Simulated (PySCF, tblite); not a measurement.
Species: C6H9N3.
SMILES with atom numbers: `[CH2:1]=[CH:2][c:3]1[c:4]([CH3:5])[n:6][n:7][n:8]1[CH3:9]` (hydrogens: H10, H11 on C1; H12 on C2; H13, H14, H15 on C5; H16, H17, H18 on C9)

Structure used (GFN2-xTB), in Å, numbered top down from 1:
```
atom  x, y, z in Å
C1    -1.3674    1.9314    0.1903
C2    -0.1771    1.3599    0.3443
C3     0.1384   -0.0091    0.0360
C4    -0.5813   -1.0703   -0.5195
C5    -1.9792   -1.1470   -1.0103
N6     0.2371   -2.1360   -0.5748
N7     1.3881   -1.8232   -0.1051
N8     1.3685   -0.5535    0.2705
C9     2.5335    0.0583    0.8356
H10   -2.2197    1.3978   -0.1875
H11   -1.5221    2.9654    0.4453
H12    0.6465    1.9447    0.7345
H13   -2.6844   -0.9698   -0.1986
H14   -2.1504   -2.1405   -1.4159
H15   -2.1522   -0.4070   -1.7912
H16    3.3105   -0.7029    0.8694
H17    2.3308    0.4152    1.8474
H18    2.8714    0.8929    0.2180
```

Level of theory: PBE0/pcSseg-1 in PySCF (dipole) on a GFN2-xTB geometry, gas phase.

Take the most abundant isotopes and a rigid rotor. The values belong to one conformer with, in the numbering `[CH2:1]=[CH:2][c:3]1[c:4]([CH3:5])[n:6][n:7][n:8]1[CH3:9]`, C1–C2–C3–C4 3°.

**Question.** Give the principal moments of inertia and the rotational constants in MHz.

**Answer.** Ia = 226.78, Ib = 283.55, Ic = 503.89 u·Å²; 505379 MHz·u·Å²/I gives A = 2229, B = 1782, C = 1003 MHz.

**Question.** What kind of rotor is it?

**Answer.** An asymmetric top. Ray's parameter κ = (2B − A − C)/(A − C) = 0.272; −1 is the prolate and +1 the oblate limit.

**Question.** Is it planar, by Δ = Ic − Ia − Ib?

**Answer.** Not planar: Δ = Ic − Ia − Ib = -6.43 u·Å². For a rigid frame Δ = −2 Σ m c², so Σ m c² = 3.21 u·Å² lies off the ab plane: 3.19 from hydrogen and 0.02 from heavier atoms. The atom farthest from that plane is 0.90 Å away.

**Question.** Give the other two planar moments, Paa and Pbb, and the rms extents of the mass along the axes.

**Answer.** Paa = Σ m a² = (Ib + Ic − Ia)/2 = 280.33 and Pbb = Σ m b² = (Ia + Ic − Ib)/2 = 223.56 u·Å². With the mass M = 123.08 u, the rms extents √(P/M) along a, b and c are 1.51, 1.35, 0.16 Å.

**Question.** Which lines would a microwave search look for?

**Answer.** The dipole components are |μa| = 1.40 D, |μb| = 4.07 D, |μc| = 0.03 D. Intensities carry the squares of the components, which stand as 0.12 : 1.00 : 0.00 (a : b : c). Some lines, for components of 0.1 D or more:

```tsv
type	branch	J(Ka,Kc)	MHz	lower level (cm⁻¹)
a	Q	1(1,0) ← 1(1,1)	779	0.108
b	Q	1(1,0) ← 1(0,1)	1226	0.093
b	Q	2(1,1) ← 2(0,2)	2482	0.263
a	R	1(0,1) ← 0(0,0)	2785	0.000
b	R	1(1,1) ← 0(0,0)	3231	0.000
b	R	2(0,2) ← 1(1,1)	4647	0.108
a	R	2(1,2) ← 1(1,1)	4791	0.108
a	R	2(0,2) ← 1(0,1)	5094	0.093
b	R	2(1,2) ← 1(0,1)	5237	0.093
a	R	2(1,1) ← 1(1,0)	6350	0.134
b	R	2(2,0) ← 1(1,1)	8945	0.108
```

Its GFN2-xTB frequencies are all real (lowest 42 cm⁻¹). Constants of a rigid frame at the computed geometry: no zero-point averaging, no centrifugal distortion. A rigid rotor knows nothing of internal rotation, which can split or shift real lines. Quadrupole hyperfine structure (14N) is left out.

One of the runs behind this, the PBE0/pcSseg-1 NMR shielding run (18 atoms in its input), took 26 s of wall time on one thread (processor not recorded).
